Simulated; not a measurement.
All-electron atom: At X in [Xe] 4f14 5d8. All-electron calculation, non-relativistic Kohn-Sham, LB94 model potential, spin-polarised, spherical densities, point nucleus; open shells are filled with parallel spins first (spin-orbit coupling, left out, can overturn this in heavy ions); relativity is left out, which matters for an element this heavy. Program: a radial shooting solver on a logarithmic mesh with Libxc functionals.

Unscreened Slater integrals over Kohn-Sham orbitals (hartree). They are taken over the spin-up orbitals.

F0(5d,5d): 0.86215
F2(5d,5d): 0.46072
F4(5d,5d): 0.31355
F0(5d,5p): 0.91523
F2(5d,5p): 0.48477
G1(5d,5p): 0.61209
G3(5d,5p): 0.38596
F0(5d,5s): 0.93462
G2(5d,5s): 0.46683
F0(5p,5p): 0.98220
F2(5p,5p): 0.53195
F0(5p,5s): 1.0074
G1(5p,5s): 0.70007
F0(5s,5s): 1.0351

Derived for the open shells (J is the average intra-shell exchange parameter used in DFT+U). 5d: Racah B = F2/49 - 5 F4/441 = 0.005848 hartree, C = 35 F4/441 = 0.02488 hartree, C/B = 4.26, F4/F2 = 0.681, J = (F2 + F4)/14 = 0.05531 hartree.

The run behind this took 0.32 s of wall time on one thread (processor not recorded).
